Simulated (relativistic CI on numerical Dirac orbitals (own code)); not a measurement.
What each ingredient does to the levels of Es XCII

Base calculation: Dirac-Coulomb-Breit CI, orbitals from a KLI potential per configuration, model QED (radiative potential, 1s self-energy scaled to tabulated hydrogen-like ionisation energies), unscaled Slater integrals.

Configuration list (outside the closed core 1s2): 2s²2p⁴, 2s2p⁵, 2p⁶, 2s²2p³3s, 2s²2p³3p, 2s²2p³3d, 2p⁵3s, 2p⁵3p, 2p⁵3d, 2s2p⁴3s, 2s2p⁴3p, 2s2p⁴3d, 2s²2p³4s, 2s²2p³4p, 2s²2p³4d, 2s²2p³4f, 2s²2p²3s², 2s²2p²3s3p, 2s²2p³5s, 2s²2p²3s3d, 2s²2p³5p, 2s²2p²3p², 2s²2p³5d, 2s²2p³5f, 2s²2p³5g, 2s²2p²3p3d, 2s2p⁴4s, 2s2p³3s², 2s²2p²3d², 2s2p⁴4p, 2s2p⁴4d, 2s2p⁴4f, 2s2p³3s3p, 2s2p³3s3d, 2s2p³3p², 2s2p³3p3d. Levels of other configurations are missing.

The lowest level and the first level of each name with at least 55 % of one term (blank where a level has no safe partner in the second run):

| Level | Base (eV) | Shift (eV) |
| --- | --- | --- |
| 2s²2p⁴ ³P2 | 0.0 | 0.0 |
| 2s²2p⁴ ¹S0 | 96.5 | 0.0 |
| 2s²2p⁴ ³P1 | 5713.4 | -1.5 |
| 2s²2p⁴ ¹D2 | 5728.6 | -1.5 |
| 2s2p⁵ ³P°2 | 6375.4 | -0.9 |
| 2s2p⁵ ¹P°1 | 6508.1 | -0.4 |
| 2s²2p⁴ ³P0 | 11512.1 | -2.2 |
| 2s2p⁵ ³P°0 | 12118.4 | -1.9 |
| 2s2p⁵ ³P°1 | 12162.3 | -1.6 |
| 2p⁶ ¹S0 | 12941.2 | -0.1 |
| 2s²2p³3p ³P0 | 17154.1 |  |
| 2s²2p³3d ³P°0 | 17265.9 |  |
| 2s²2p³3s ³S°1 | 20937.9 |  |
| 2s²2p³3s ³D°3 | 20939.3 |  |

At this charge energies of transitions that change n are usually good to better than 1 %, and those within a shell (Δn = 0) to a few per cent.

Problem. One thing was changed in a second run, which moved the levels as shown. Which?
A. QED terms removed
B. only the first 3 configurations
C. non-relativistic limit
D. Breit term removed

Solution. B. Only the first 3 configurations. With fewer configurations the levels that remain lose their mixing partners.

LS names give the leading component of a level, which can be under half, so a name can repeat, a term be missing and a line seem to break the LS rules.

Run times: of two timed runs behind this, the shorter needed 0.05 s of wall time and the longer 4.5 s, on one thread (processor not recorded).
